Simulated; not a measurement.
Basis-set extrapolation for C2H6AlBClN, SMILES `[BH2][Al]([NH2])[C](=C)Cl` (PBE0-D4/def2-TZVP geometry, frozen core, the Gaussian-basis code of the program). Multiplicity 1, RHF reference.

```
                      def2-TZVPP   def2-QZVPP
                 HF  -859.847637  -859.874953
    MP2 correlation    -0.891867    -0.959338
CCSD(T) correlation    -0.992117      not run
```

Energies in hartree. Use E(X) = E(∞) + A·exp(−7.88·√X) for Hartree–Fock and E(X) = E(∞) + B·X^(−2.97) for correlation, with X = 3 and 4, and add CCSD(T) minus MP2 of the smaller set to the MP2 limit.

Task: What is the CCSD(T) energy at the basis-set limit?

Result: HF limit: -859.874953 + (-0.027316) × 0.13774 = -859.87872. MP2 limit: -0.959338 + (-0.067471) × 0.74074 = -1.00932. Higher-order term: -0.992117 − (-0.891867) = -0.10025. Total: -860.98829 hartree, 390.0 kJ/mol below CCSD(T)/def2-TZVPP.

Wall times of runs on this molecule (12 atoms): PBE0-D4/def2-TZVPP single point, 4.3 s; CCSD(T)/def2-TZVPP single point, 4.8 min. They ran on 4 threads of Arm Neoverse V2. The hosts were shared with other jobs. The program was a development build.
